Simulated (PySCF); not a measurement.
# C2H10GeOSi

The system: C2H10GeOSi, a small molecule; neutral, singlet. The structure, one conformer, was relaxed in the gas phase by PBE0-D3(BJ)/def2-SVP. No frequency run checks that it is a minimum.

SMILES: C[SiH](C)[O][GeH3]

```tsv
atom	x (Å)	y (Å)	z (Å)
Si1	0.007	0.421	0.883
C2	-0.031	-1.353	1.485
C3	-1.652	0.897	0.148
O4	1.220	0.616	-0.244
Ge5	1.496	0.154	-1.931
H6	0.339	1.335	2.017
H7	-0.291	-2.043	0.666
H8	-0.777	-1.482	2.286
H9	0.950	-1.654	1.884
H10	-1.929	0.222	-0.679
H11	-2.446	0.837	0.909
H12	-1.634	1.926	-0.243
H13	1.357	-1.377	-2.068
H14	0.458	0.862	-2.825
H15	2.922	0.609	-2.274
```

Shieldings: GIAO PBE0/pcSseg-1. Shifts are against computed references at the same level: C TMS (σ 184.4 ppm), H TMS (σ 31.27 ppm), Si TMS (σ 352.0 ppm). Core levels by delta-SCF with SCAN, pcX-2 on the ionised atom and pcseg-1 elsewhere, spin-free X2C (2p3/2 is the spin-free 2p value less a third of a first-order spin-orbit splitting); from the vacuum level, for chosen atoms.

Problem. Give the shieldings and core levels atom by atom.

Solution. 
```csv
atoms,bonded to,σ (ppm),δ (ppm),core level (eV)
Si1,2 C + 1 O + 1 H,344.3,7.7,2p3/2 106.62
C2,1 Si + 3 H,183.7,0.7,1s 290.00
C3,1 Si + 3 H,183.5,0.9,1s 290.03
O4,1 Ge + 1 Si,317.6,-,1s 537.01
Ge5,1 O + 3 H,1425.4,-,-
H6,1 Si,26.20,5.06,-
H7 H8 H9,1 C,31.10,0.17,-
H10 H11 H12,1 C,31.09,0.18,-
H13 H14 H15,1 Ge,26.16,5.11,-
```

Values are those of this one static structure, with the three H of a rotating XH3 group averaged; atoms that internal rotation interchanges would show their mean in an NMR spectrum.

Problem. By CAM-B3LYP/def2-SVPD (TDDFT singlets, Tamm-Dancoff triplets, ionisation by delta-SCF), where does absorption start, and what does vertical ionisation take?

Solution. The lowest singlet lies at 7.06 eV (f 0.010), the strongest of the first 6 at 8.25 eV (f 0.126), the lowest triplet at 6.70 eV; vertical ionisation takes 10.08 eV.

Shieldings and excitations lack spin-orbit coupling, which matters at and next to atoms heavier than Zn.

Run times: 3 timed runs behind this (inputs of 15 atoms) took 19 s to 1.9 min of wall time each, on one thread of Arm Neoverse V2. Of these: PBE0/pcSseg-1 NMR shielding, 19 s; TDDFT CAM-B3LYP/def2-SVPD, 1.9 min. The times give a sense of scale, and aren't a controlled comparison. The hosts were shared with other jobs.
